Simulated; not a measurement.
A set of 12 reactions (substitution), with CCSD(T)/CBS values in kJ/mol:

| reaction | ΔE |
| --- | --- |
| `O=COCC1CO1` + `BS` → `BSC=O` + `OCC1CO1` | 42.5 |
| `C/C=C(\O)C=O` + `OC(F)[SiH3]` → `O=COC(F)[SiH3]` + `C/C=C/O` | -23.6 |
| `CCC(C)C#N` + `CCSS` → `CCSSC` + `CCCC#N` | 3.7 |
| `CC[O][AlH2]` + `C[NH][InH2]` → `CC[N](C)[InH2]` + `[OH][AlH2]` | -31.2 |
| `C[Se]B(Cl)Cl` + `C[NH][GeH]([OH])[Cl]` → `C[NH][GeH]([Cl])[O]C` + `ClB(Cl)[SeH]` | 61.8 |
| `C#C/C=C/F` + H₂Te → `C#C[TeH]` + `C=CF` | 11.7 |
| `OCOCO` + `[SH][GeH3]` → `OC[S][GeH3]` + `OCO` | -3.2 |
| `CC(I)CI` + H–F → `CC(F)I` + `CI` | 64.2 |
| `NC(F)(F)[SiH3]` + `O[SiH3]` → `NC(F)(F)O[SiH3]` + SiH₄ | -20.6 |
| `[CH3][Al]([CH3])[CH2]F` + `C=C(C)O` → `C=C(C)OC` + `[CH3][AlH][CH2]F` | 87.5 |
| `O=Nc1ccccc1` + `CCS` → `CCSc1ccccc1` + `N=O` | 26.8 |
| `CO/C=C/Cl` + `NBO` → `CNBO` + `O/C=C\Cl` | -30.1 |

Program: an electronic-structure code. Geometries: PBE0-D4/def2-TZVP. ΔE: electronic, gas phase. CCSD(T)/CBS is the MP2 limit (def2-TZVPP, def2-QZVPP) plus CCSD(T) − MP2 in def2-TZVPP, frozen cores. This one scheme is used for every species. Double bonds are as drawn, so ΔE can hold a change between cis and trans. Functionals use def2-TZVPP. Elements past krypton have def2 core potentials. For Ge, I, In, Se, Te outer-core shells are correlated without core-valence functions, which leaves a few kJ/mol of doubt a bond. Scalar relativity is left out up to krypton. One conformer a species, not always the lowest.

(1) Give the mean, mean absolute and largest difference (level minus CCSD(T)/CBS, kJ/mol) for: r2SCAN-D4, PBE0-D4, ωB97M-V, B2PLYP, PBE, PBE0, HF/def2-TZVPP, MP2/def2-TZVPP, SCS-MP2/def2-TZVPP, CCSD(T)/def2-TZVPP, HF/def2-QZVPP, SCS-MP2/def2-QZVPP, HF/CBS(def2), MP2/CBS(def2). (An estimate is asked.)

The largest T1 diagnostic in the set is 0.018, for `BSC=O` (customary mark 0.02).

CCSD(T)/CBS is a level of theory with its own doubt, and the functionals carry their triple-zeta basis error, so these figures describe this set and don't rank the functionals.

Answers

(1) Computed: 
```csv
level,mean,mean absolute,largest
r2SCAN-D4,0.7,7.2,-25.1
PBE0-D4,0.2,5.2,-15.5
ωB97M-V,-0.5,5.9,-21.5
B2PLYP,0.3,7.0,-22.5
PBE,0.4,8.9,-31.1
PBE0,0.5,7.1,-25.2
HF/def2-TZVPP,-0.7,18.4,-42.9
MP2/def2-TZVPP,0.5,3.4,12.1
SCS-MP2/def2-TZVPP,-0.5,3.3,-7.2
CCSD(T)/def2-TZVPP,0.0,3.9,-8.8
HF/def2-QZVPP,-0.8,18.2,-42.9
SCS-MP2/def2-QZVPP,-0.4,1.7,-3.1
HF/CBS(def2),-0.8,18.2,-43.0
MP2/CBS(def2),0.6,5.3,17.9
```

Wall times of runs on species here (2 to 19 atoms): PBE0-D4/def2-TZVPP single point (48 runs), 0.15 to 16 s each on 2 to 8 threads, plus one NVIDIA H100 GPU for 6 of the runs; wB97M-V/def2-TZVPP single point (48 runs), 0.55 to 20 s each on 2 to 8 threads, plus one NVIDIA H100 GPU for 6 of the runs; MP2/def2-QZVPP single point (38 runs), 4.3 to 36 s each on 2 to 8 threads, plus one NVIDIA H100 GPU for 7 of the runs; PBE0-D4/def2-TZVP vibrational analysis (37 runs), 1.2 s to 4.7 min each on 2 to 8 threads, plus one NVIDIA H100 GPU for 3 of the runs. They ran on various AMD EPYC, Arm Neoverse and Intel Xeon processors (where recorded). Some hosts and some GPUs were shared with other jobs. The program was a development build.
